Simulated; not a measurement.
Reactions of CH₆BFOSSi (`FCOB[SiH2]S`).

Computed with an electronic-structure code on PBE0-D4/def2-TZVP structures; ΔE is electronic, products minus reactants. CCSD(T)/CBS is the MP2 limit (def2-TZVPP, def2-QZVPP) plus CCSD(T) − MP2 in def2-TZVPP, frozen cores. This one scheme is used for every species. Functionals use def2-TZVPP. Each species was taken in one conformer, which may not be the lowest.

```json
{"reaction": "`FCOB[SiH2]S` + H₂S → `S[SiH2]S` + `BOCF`", "CCSD(T)/CBS(def2) (kcal/mol)": "-19.5"}
{"reaction": "`FCOB[SiH2]S` + `C[O][AlH2]` → `C[O][AlH][SiH2]S` + `BOCF`", "CCSD(T)/CBS(def2) (kcal/mol)": "-7.5"}
{"reaction": "`FCOB[SiH2]S` + `CO[SiH3]` → `[SiH3]OC[SiH2]S` + `BOCF`", "CCSD(T)/CBS(def2) (kcal/mol)": "?"}
{"reaction": "`FCOB[SiH2]S` + `OCS` → `OCS[SiH2]S` + `BOCF`", "CCSD(T)/CBS(def2) (kcal/mol)": "-23.7"}
{"reaction": "`FCOB[SiH2]S` + `BNC` → `BN(C)[SiH2]S` + `BOCF`", "CCSD(T)/CBS(def2) (kcal/mol)": "-14.7"}
```

(1) Fill in the missing values. (An estimate is asked.)

Largest T1 diagnostic: 0.013, for `FCOB[SiH2]S`.

## Answers

(1) The calculation gave: `FCOB[SiH2]S` + `CO[SiH3]` → `[SiH3]OC[SiH2]S` + `BOCF`: -3.1 kcal/mol.

Wall-clock times of runs on species here: PBE0-D4/def2-TZVP vibrational analysis (9 runs), 2.9 s to 4.9 min each. They ran on 2 to 4 threads of various AMD EPYC, Arm Neoverse and Intel Xeon processors (where recorded). Some shared hosts; development build.
